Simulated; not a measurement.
Species: a nucleus of charge 98.25 with 98 electrons. Configuration: [Rn] 5f10 7s2. Calculated with a radial shooting solver on a logarithmic mesh with Libxc functionals: scalar-relativistic Kohn-Sham, r2SCAN, spin-polarised, spherical densities, finite nucleus; open shells are filled with parallel spins first (spin-orbit coupling, left out, can overturn this in heavy ions); meta-GGA in the generalised Kohn-Sham scheme; Fermi nuclear charge, rms radius 5.84 fm (estimated from 0.836 A^(1/3) + 0.57 fm).

Normalised radial functions P(r) = r R(r), r in bohr:

r,6s down
0.001571,0.1058
0.002163,0.1220
0.003003,0.1361
0.004135,0.1432
0.005695,0.1375
0.007842,0.1114
0.0108,0.0574
0.01487,-0.0261
0.02048,-0.1257
0.02821,-0.2015
0.03884,-0.1896
0.05349,-0.0415
0.07367,0.1895
0.1023,0.2911
0.1408,0.0493
0.1939,-0.3424
0.2671,-0.3047
0.3678,0.2832
0.5065,0.5751
0.6975,-0.0470
0.9606,-0.8756
1.323,-1.0173
1.822,-0.5996
2.529,-0.1913
3.483,-0.0328
4.796,-0.0029
6.605,-0.0001
9.096,0.0000
12.53,0.0000

6s down: eigenvalue -59.257 eV, 5 radial nodes at r = 0.0136, 0.0568, 0.146, 0.320, 0.686 bohr, <r> = 1.31 bohr, 90 % of the charge inside 1.86 bohr.

The run behind this needed 0.64 s of wall time on one thread (processor not recorded).
